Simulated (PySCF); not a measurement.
C₅H₇FO₂.
SMILES with atom numbers: `[CH3:1][CH2:2]/[C:3](=[CH:4]\[F:5])[C:6](=[O:7])[OH:8]` (hydrogens: H9, H10, H11 on C1; H12, H13 on C2; H14 on C4; H15 on O8)

Computed by this run: PySCF, BHandHLYP/6-31G* geometry optimisation, gas phase; density fitting, grid level 1; the optimiser is geomeTRIC in internal coordinates, started from a GFN2-xTB structure.

Step 1: E = -12103.2844 eV
```
atom  x, y, z in Å  |  force x, y, z in eV/Å
C1     -1.7089   -0.9024    0.2703    0.010  -0.022   0.039
C2     -0.9622    0.0157   -0.6959    0.046  -0.001  -0.044
C3      0.3546    0.4938   -0.1556    0.093  -0.058   0.075
C4      0.6157    1.7361    0.2243   -0.003  -0.021  -0.099
F5     -0.2831    2.7059    0.1313   -0.064  -0.006   0.029
C6      1.4248   -0.5112   -0.0264   -0.199  -0.009   0.018
O7      1.2906   -1.6622   -0.3459    0.141  -0.006  -0.020
O8      2.5762   -0.0530    0.4892   -0.095  -0.105  -0.080
H9     -2.6498   -1.2288   -0.1656   -0.009   0.034  -0.004
H10    -1.9261   -0.3960    1.2071   -0.021   0.017   0.008
H11    -1.1164   -1.7870    0.4853   -0.032   0.047   0.004
H12    -0.7736   -0.5361   -1.6144    0.002   0.068  -0.019
H13    -1.5667    0.8807   -0.9488   -0.047  -0.011   0.008
H14     1.5560    2.0757    0.6163    0.014   0.030   0.024
H15     3.1549   -0.8217    0.5121    0.163   0.043   0.059
```

Step 2: E = -12103.2854 eV
```
atom  x, y, z in Å  |  force x, y, z in eV/Å
C1     -1.7304   -0.8811    0.2720    0.008   0.011  -0.011
C2     -0.9590    0.0187   -0.6924    0.052  -0.160  -0.051
C3      0.3719    0.4602   -0.1552   -0.118  -0.090   0.006
C4      0.6036    1.7085    0.2231    0.107  -0.067  -0.018
F5     -0.3363    2.6389    0.1261    0.040   0.096   0.067
C6      1.4506   -0.5389   -0.0331    0.206  -0.053   0.060
O7      1.3726   -1.6952   -0.3515   -0.279   0.117  -0.081
O8      2.5881   -0.0465    0.4829    0.036   0.093   0.040
H9     -2.6823   -1.1734   -0.1642   -0.008   0.011   0.005
H10    -1.9306   -0.3709    1.2112   -0.004   0.008  -0.007
H11    -1.1672   -1.7839    0.4831    0.010  -0.016   0.021
H12    -0.7878   -0.5246   -1.6188   -0.028   0.003  -0.026
H13    -1.5458    0.8998   -0.9325    0.015  -0.037  -0.008
H14     1.5306    2.0814    0.6184   -0.023   0.041   0.005
H15     3.2080   -0.7836    0.5141   -0.014   0.044  -0.002
```

Step 3: E = -12103.2940 eV
```
atom  x, y, z in Å  |  force x, y, z in eV/Å
C1     -1.7348   -0.8824    0.2735    0.000   0.015  -0.017
C2     -0.9563    0.0016   -0.6998    0.032  -0.034   0.019
C3      0.3655    0.4621   -0.1543   -0.087   0.100   0.031
C4      0.6076    1.7083    0.2275    0.084   0.017   0.110
F5     -0.3130    2.6613    0.1661   -0.033  -0.064  -0.061
C6      1.4476   -0.5301   -0.0328    0.054  -0.034  -0.145
O7      1.3478   -1.6773   -0.3756    0.018   0.036   0.057
O8      2.5872   -0.0401    0.4833   -0.021  -0.042   0.025
H9     -2.6822   -1.1829   -0.1670   -0.003  -0.003   0.005
H10    -1.9468   -0.3524    1.1992    0.002   0.004  -0.010
H11    -1.1732   -1.7797    0.5105    0.010  -0.017   0.011
H12    -0.7745   -0.5505   -1.6190   -0.007  -0.006   0.015
H13    -1.5482    0.8739   -0.9566    0.006   0.021  -0.012
H14     1.5415    2.0659    0.6211   -0.004  -0.007  -0.009
H15     3.2177   -0.7684    0.5071   -0.049   0.014  -0.017
```

**Question.** Estimate the geometry and energy of step 4. (The exact step hangs on the optimiser's Hessian estimate; all steps are aligned on step 3, rigid shifts and turns removed.)

**Answer.** E = -12103.2918 eV, largest force 0.302 eV/Å
```
atom  x, y, z in Å  |  force x, y, z in eV/Å
C1     -1.7298   -0.8803    0.2760    0.002   0.006   0.007
C2     -0.9518    0.0001   -0.7004   -0.013   0.077   0.003
C3      0.3647    0.4696   -0.1517    0.227  -0.054   0.040
C4      0.6141    1.7114    0.2390   -0.261  -0.097  -0.116
F5     -0.3262    2.6431    0.1559    0.046   0.184   0.076
C6      1.4463   -0.5239   -0.0435   -0.113  -0.037   0.011
O7      1.3336   -1.6677   -0.3921    0.129  -0.039   0.001
O8      2.5841   -0.0479    0.4874   -0.013  -0.034  -0.033
H9     -2.6750   -1.1879   -0.1644    0.003  -0.004  -0.002
H10    -1.9470   -0.3425    1.1957   -0.003  -0.001   0.001
H11    -1.1656   -1.7738    0.5238   -0.001   0.003  -0.002
H12    -0.7654   -0.5562   -1.6159    0.013  -0.004   0.024
H13    -1.5457    0.8693   -0.9642   -0.005   0.004  -0.009
H14     1.5435    2.0784    0.6340   -0.022   0.002  -0.001
H15     3.2064   -0.7822    0.5035    0.010  -0.008   0.000
```

The energy changes by +0.0022 eV. The first-order estimate −F·Δx gives -0.0065 eV and the mean of the old and new forces, exact on a quadratic surface, +0.0021 eV. The step makes an angle of 67° with the force vector and moves no atom by more than 0.025 Å. The energy falls at the start of this step and ends higher, so the step passed the lowest point of its straight line.

What follows is the cost of the whole optimisation. Hardware: one thread, Arm Neoverse N1 (aarch64) (shared host). Cost: 90 s of wall time, 0.56 GiB resident at most.
